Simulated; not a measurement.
Species: Rn II. Configuration: [Hg] 6p5. All-electron calculation, scalar-relativistic Kohn-Sham, LB94 model potential, spin-polarised, spherical densities, finite nucleus; open shells are filled with parallel spins first (spin-orbit coupling, left out, can overturn this in heavy ions); Fermi nuclear charge, rms radius 5.6915 fm. Program: a radial shooting solver on a logarithmic mesh with Libxc functionals.

Radial electron density D(r) = 4 pi r^2 rho(r):

```
   r/bohr * D(r) (the largest magnitude, 166, reaches the edge; | marks zero)
 0.001667 |         *
 0.001941 |           *
  0.00226 |              *
 0.002631 |                 *
 0.003062 |                    *
 0.003537 |                       *
 0.004117 |                          *
 0.004793 |                              *
  0.00558 |                                 *
 0.006444 |                                    *
 0.007502 |                                      *
 0.008734 |                                       *
  0.01017 |                                       *
  0.01184 |                                       *
  0.01367 |                                     *
  0.01591 |                                    *
  0.01853 |                                   *
  0.02157 |                                   *
  0.02491 |                                      *
    0.029 |                                          *
  0.03376 |                                               *
   0.0393 |                                                    *
  0.04575 |                                                      *
  0.05284 |                                                     *
  0.06151 |                                                 *
  0.07161 |                                            *
  0.08336 |                                          *
  0.09627 |                                            *
   0.1121 |                                                 *
   0.1305 |                                                   *
   0.1519 |                                                *
   0.1768 |                                       *
   0.2042 |                                *
   0.2377 |                             *
   0.2768 |                                *
   0.3222 |                                   *
   0.3721 |                                 *
   0.4332 |                         *
   0.5043 |                 *
   0.5871 |            *
   0.6835 |          *
   0.7893 |         *
   0.9189 |       *
     1.07 |     *
    1.245 |   *
    1.438 |  *
    1.674 | *
    1.949 | *
    2.269 |*
    2.642 |*
    3.051 *
    3.552 *
    4.135 *
    4.814 *
    5.559 *
    6.472 *
    7.534 *
```

D(r) has 4 maxima, at r = 0.00977, 0.0465, 0.129, 0.327 bohr, and minima at 0.0191, 0.0827, 0.232 bohr, inside which lie 1.86, 10.97, 30.11 electrons.

The run behind this took 0.45 s (wall time) on one thread (processor not recorded).
